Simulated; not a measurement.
Series GeH2X2: PBE0-D4/def2-SVP single points on relaxed structures, gas phase. Binding counts from free atoms in the multiplicity of their measured ground term, without zero-point energy. The structures are stationary points that may keep the symmetry of their start.

| species | atoms | state | geometry | HOMO (eV) | LUMO (eV) | gap (eV) | binding per atom (eV) | point group (within 0.1 Å) |
| --- | --- | --- | --- | --- | --- | --- | --- | --- |
| Ge(OAc)2H2 (C4H8GeO4) | 17 | singlet | r2SCAN-D4/def2-SVP | -8.11 | 0.04 | 8.15 | 4.38 | – |
| Ge(eta1-allyl)2H2 (C6H12Ge) | 19 | singlet | PBE-D4/def2-SVP | -6.66 | -0.01 | 6.65 | 4.12 | C2 |
| GeH2(OiPr)2 (C6H16GeO2) | 25 | singlet | PBE-D4/def2-SVP | -7.59 | 1.02 | 8.61 | 4.03 | – |

The gap (eV) runs from 6.65 (Ge(eta1-allyl)2H2) to 8.61 (GeH2(OiPr)2).

Timing: 9 of the runs behind this took 1.4 to 50 s of wall time each (median 7 s), on 2 to 4 threads of AMD EPYC 7R13 or Arm Neoverse V2, plus one NVIDIA H100 GPU for 5 of the runs. Shared hosts and GPUs; development build.
